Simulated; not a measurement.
Results of a calculation; reference values are marked as such.
Charge is removed step by step from the 6p down level of Pa3+, starting from [Hg] 5f2 6p(up 3, down 3). Level of theory: scalar-relativistic Kohn-Sham, SCAN, spin-polarised, spherical densities, finite nucleus; open shells are filled with parallel spins first (spin-orbit coupling, left out, can overturn this in heavy ions); meta-GGA in the generalised Kohn-Sham scheme; Fermi nuclear charge, rms radius 5.6995 fm (a radial shooting solver on a logarithmic mesh with Libxc functionals).

removed (e) = 0: E - E(0) (eV) 0.000; eigenvalue (eV) -44.367; E minus straight line (eV) 0.000
removed (e) = 0.125: E - E(0) (eV) 5.628; eigenvalue (eV) -45.707; E minus straight line (eV) -0.587
removed (e) = 0.25: E - E(0) (eV) 11.421; eigenvalue (eV) -47.051; E minus straight line (eV) -1.010
removed (e) = 0.375: E - E(0) (eV) 17.383; eigenvalue (eV) -48.400; E minus straight line (eV) -1.263
removed (e) = 0.5: E - E(0) (eV) 23.512; eigenvalue (eV) -49.752; E minus straight line (eV) -1.349
removed (e) = 0.625: E - E(0) (eV) 29.807; eigenvalue (eV) -51.108; E minus straight line (eV) -1.270
removed (e) = 0.75: E - E(0) (eV) 36.280; eigenvalue (eV) -52.465; E minus straight line (eV) -1.012
removed (e) = 0.875: E - E(0) (eV) 42.917; eigenvalue (eV) -53.825; E minus straight line (eV) -0.590
removed (e) = 1: E - E(0) (eV) 49.723; eigenvalue (eV) -55.185; E minus straight line (eV) 0.000

Removing the whole electron costs 49.723 eV by Delta-SCF, against 44.367 eV from minus the eigenvalue at the starting occupation. Slater's transition state (half an electron removed) gives 49.752 eV. Integrating minus the eigenvalue over the occupation (Janak's theorem) gives 49.760 eV. In this scalar-relativistic scheme the density is built from large components alone, so the theorem holds only approximately. The mean slope of the eigenvalue, de/dn, is 10.8 eV per electron.

Timing: 9 timed runs behind this took 0.36 to 0.38 s of wall time each (median 0.36 s), on one thread (processor not recorded).
